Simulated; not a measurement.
A set of 12 reactions (substitution), with CCSD(T)/CBS values in kJ/mol:

```
                                                                        reaction     ΔE
                              `[CH3][GeH2][CH]=N` + H–F → `N=CF` + `[CH3][GeH3]`   21.3
`CCCCF` + `[NH]=[Mo](=[NH])([NH2])[OH]` → `C[O][Mo](=[NH])(=[NH])[NH2]` + `CCCF`   50.1
                                        `BNC(C)=O` + H₂Se → `CC(=O)[SeH]` + `BN`    5.3
                                   `C=CC(=O)OCCCC` + H₂S → `CCCCS` + `C=CC(=O)O`  -22.3
                                             `CC(C)CCl` + H–F → `CC(F)CCl` + CH₄   30.5
                                       `C#CC(C)(C)C` + H₂S → `CC(C)(C)S` + `C#C`   24.6
                            `C=C(F)S` + `[NH2][AlH2]` → `C=C(F)[NH][AlH2]` + H₂S  -23.7
             `C[SiH](C)OP` + `C[NH][AlH][Cl]` → `C[N](C)[AlH][Cl]` + `C[SiH2]OP`   79.1
                                `[SiH3]CC[SiH3]` + H₂Se → `[SiH3]CC[SeH]` + SiH₄   31.8
                           `O=C(O)[SeH]` + `O[SiH3]` → `O=C([SeH])O[SiH3]` + H₂O    0.7
                                              `CB(C)CN` + HCl → `CB(C)CCl` + NH₃  -22.3
                                             `BC#CC` + `OC=S` → `CC#COC=S` + BH₃  180.6
```

Isolated molecules relaxed with PBE0-D4/def2-TZVP; ΔE leaves out vibrations. CCSD(T)/CBS is the MP2 limit (def2-TZVPP, def2-QZVPP) plus CCSD(T) − MP2 in def2-TZVPP, frozen cores. This one scheme is used for every species. Functionals use def2-TZVPP. B3LYP here is the variant with VWN-RPA as its local correlation; programs differ in this. def2 core potentials past Kr. For Ge, Mo, Se outer-core shells are correlated without core-valence functions, which leaves a few kJ/mol of doubt a bond. Scalar relativity is left out up to krypton. Each species was taken in one conformer, which may not be the lowest.

**Question.** Give the mean, mean absolute and largest difference (level minus CCSD(T)/CBS, kJ/mol) for: r2SCAN-D4, B3LYP-D4, ωB97M-V, PBE, PBE0, B3LYP, HF/def2-TZVPP, MP2/def2-TZVPP, SCS-MP2/def2-TZVPP, CCSD/def2-TZVPP, CCSD(T)/def2-TZVPP, HF/def2-QZVPP, MP2/def2-QZVPP, CCSD/CBS(def2). (An estimate is asked.)

**Answer.** Computed: 
| level | mean | mean absolute | largest |
| --- | --- | --- | --- |
| r2SCAN-D4 | -2.6 | 6.7 | -23.5 |
| B3LYP-D4 | -3.9 | 6.2 | -18.4 |
| ωB97M-V | -1.3 | 5.1 | -18.4 |
| PBE | -4.1 | 7.5 | -24.4 |
| PBE0 | -2.0 | 6.1 | -21.9 |
| B3LYP | -4.3 | 7.9 | -27.2 |
| HF/def2-TZVPP | -3.5 | 12.3 | -33.6 |
| MP2/def2-TZVPP | -0.1 | 2.6 | 7.7 |
| SCS-MP2/def2-TZVPP | -1.9 | 3.4 | -7.4 |
| CCSD/def2-TZVPP | -0.4 | 4.5 | -7.5 |
| CCSD(T)/def2-TZVPP | -0.9 | 3.4 | -4.9 |
| HF/def2-QZVPP | -3.5 | 12.2 | -34.3 |
| MP2/def2-QZVPP | 0.4 | 2.7 | 9.8 |
| CCSD/CBS(def2) | 0.5 | 1.9 | 4.8 |

The largest T1 diagnostic in the set is 0.022, for `[NH]=[Mo](=[NH])([NH2])[OH]` (customary mark 0.02).

CCSD(T)/CBS is a level of theory with its own doubt, and the functionals carry their triple-zeta basis error, so these figures describe this set and don't rank the functionals.

Wall-clock times of runs on species here (2 to 21 atoms): PBE0-D4/def2-TZVPP single point (44 runs), 0.15 to 15 s each on 2 to 5 threads, plus one NVIDIA H100 GPU for 3 of the runs; B97M-V/def2-TZVPP single point (32 runs), 0.45 to 22 s each on 2 to 5 threads, plus one NVIDIA H100 GPU for 2 of the runs; wB97M-V/def2-TZVPP single point (44 runs), 0.55 to 31 s each on 2 to 5 threads, plus one NVIDIA H100 GPU for 3 of the runs; CCSD(T)/def2-QZVPP single point (14 runs), 0.75 s to 5.7 min each on 2 threads; MP2/def2-QZVPP single point (30 runs), 4.1 to 98 s each on 2 to 5 threads, plus one NVIDIA H100 GPU for 3 of the runs; CCSD(T)/def2-TZVPP single point (44 runs), 0.25 s to 18 min each on 2 to 5 threads, plus one NVIDIA H100 GPU for 3 of the runs. They ran on various AMD EPYC, Arm Neoverse and Intel Xeon processors (where recorded). Some hosts and some GPUs were shared with other jobs. The program was a development build.
